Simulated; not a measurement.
Reactions of CH4FNSi (`FC=N[SiH3]`).

Calculated with an electronic-structure code (gas phase, PBE0-D4/def2-TZVP geometries, no zero-point term in ΔE). CBS: MP2 limit from def2 TZ/QZ plus the TZ coupled-cluster correction, frozen cores. This one scheme is used for every species. Double bonds are as drawn, so ΔE can hold a change between cis and trans. Functionals use def2-TZVPP. B3LYP here is the variant with VWN-RPA as its local correlation; programs differ in this. For Br outer-core shells are correlated without core-valence functions, which leaves a few kJ/mol of doubt a bond. Scalar relativity is left out up to krypton. Each species was taken in one conformer, which may not be the lowest. Close contacts that the SMILES don't draw, and that count in the energies: Cl···B 2.30 Å in `CBC(C)Cl`.

```
                                                             reaction  B3LYP-D4 (eV)  ωB97X-V (eV)  HF/CBS(def2) (eV)
            `F/C=N/[SiH3]` + `CC(C)=CF` → `C[SiH2]/N=C/F` + `C/C=C\F`          -0.38         -0.37              -0.37
`F/C=N/[SiH3]` + `CO[Si](C)(O)Br` → `CO[Si](O)([SiH3])Br` + `C/N=C\F`           1.24          1.26               1.46
                           `F/C=N/[SiH3]` + HCl → `[SiH3]Cl` + `N=CF`          -0.44         -0.48              -0.51
                            `F/C=N/[SiH3]` + PH₃ → `[SiH3]P` + `N=CF`           0.32          0.29               0.44
            `F/C=N/[SiH3]` + `CBC(C)Cl` → `CBC([SiH3])Cl` + `C/N=C\F`           0.72          0.72               0.79
                  `F/C=N/[SiH3]` + `CB(C)N` → `CB(C)N[SiH3]` + `N=CF`           0.11          0.10               0.13
    `F/C=N/[SiH3]` + `CC(F)[SiH2]N` → `N[SiH2]C(F)[SiH3]` + `C/N=C\F`           0.89          0.91               1.08
```

Task: Give the CCSD(T)/CBS values in the same order. (An estimate is asked.)

Result: The calculation gave: -0.39, 1.30, -0.48, 0.28, 0.75, 0.07, 0.93 eV.

Largest T1 diagnostic: 0.014, for `F/C=N/[SiH3]`.

Wall-clock times of runs on species here (2 to 15 atoms): PBE0-D4/def2-TZVPP single point (18 runs), 0.2 to 5.5 s each on 2 to 4 threads, plus one NVIDIA H100 GPU for 2 of the runs; PBE0-D4/def2-TZVP vibrational analysis (10 runs), 1.5 s to 4.8 min each on 2 to 4 threads. They ran on various AMD EPYC, Arm Neoverse and Intel Xeon processors (where recorded). Some hosts and some GPUs were shared with other jobs. The program was a development build.
